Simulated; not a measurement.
Electron density at the nucleus (e/bohr^3) across the periodic table, ions of charge +1 in their NIST ground configurations, period by period with the f blocks last; some elements are not shown. All-electron calculation, Dirac Kohn-Sham, BLYP, spin-unpolarised, spherical densities, finite nucleus; open shells fill j = l - 1/2 first; Fermi nuclear charge, rms radius of each element as measured or else 0.836 A^(1/3) + 0.57 fm. Program: a radial shooting solver on a logarithmic mesh with Libxc functionals.

Li 14  Be 35.9  B 74.3  C 132  N 213  O 324  F 468  Ne 651
Mg 1.16e+03  Al 1.5e+03  Si 1.91e+03  P 2.39e+03  S 2.95e+03  Cl 3.6e+03  Ar 4.34e+03
K 5.19e+03  Ca 6.17e+03  Sc 7.26e+03  Ti 8.5e+03  V 9.88e+03  Cr 1.14e+04  Mn 1.32e+04  Fe 1.51e+04  Co 1.72e+04  Ni 1.96e+04  Cu 2.22e+04  Zn 2.51e+04  Ga 2.83e+04  Ge 3.17e+04  As 3.56e+04  Se 3.98e+04  Br 4.44e+04  Kr 4.94e+04
Rb 5.5e+04  Sr 6.1e+04  Zr 7.48e+04  Nb 8.25e+04  Mo 9.09e+04  Tc 1e+05  Ru 1.1e+05  Rh 1.21e+05  Pd 1.33e+05  Ag 1.46e+05  Cd 1.6e+05  In 1.75e+05  Sn 1.91e+05  Sb 2.09e+05  Te 2.28e+05  I 2.49e+05  Xe 2.72e+05
Cs 2.96e+05  Ba 3.23e+05  Lu 1.11e+06  Hf 1.21e+06  Ta 1.31e+06  W 1.42e+06  Re 1.55e+06  Os 1.68e+06  Ir 1.82e+06  Pt 1.98e+06  Au 2.14e+06  Hg 2.32e+06  Tl 2.52e+06  Pb 2.74e+06  Bi 2.97e+06  Po 3.22e+06  At 3.5e+06  Rn 3.76e+06
Fr 4.09e+06  Ra 4.44e+06  Lr 1.57e+07  Rf 1.72e+07  Db 1.88e+07  Sg 2.05e+07  Bh 2.25e+07  Hs 2.46e+07
La 3.52e+05  Ce 3.83e+05  Pr 4.17e+05  Nd 4.54e+05  Pm 4.93e+05  Sm 5.33e+05  Eu 5.79e+05  Gd 6.29e+05  Tb 6.87e+05  Dy 7.41e+05  Ho 8.06e+05  Er 8.73e+05  Tm 9.5e+05  Yb 1.03e+06
Ac 4.85e+06  Th 5.22e+06  Pa 5.73e+06  U 6.14e+06  Np 6.76e+06  Pu 7.25e+06  Am 7.89e+06  Cm 8.67e+06  Bk 9.46e+06  Cf 1.03e+07  Es 1.12e+07  Fm 1.22e+07  Md 1.33e+07  No 1.45e+07

Run times: 104 timed runs behind this needed 0.05 to 5.2 s of wall time each (median 0.18 s), on one thread (processor not recorded).
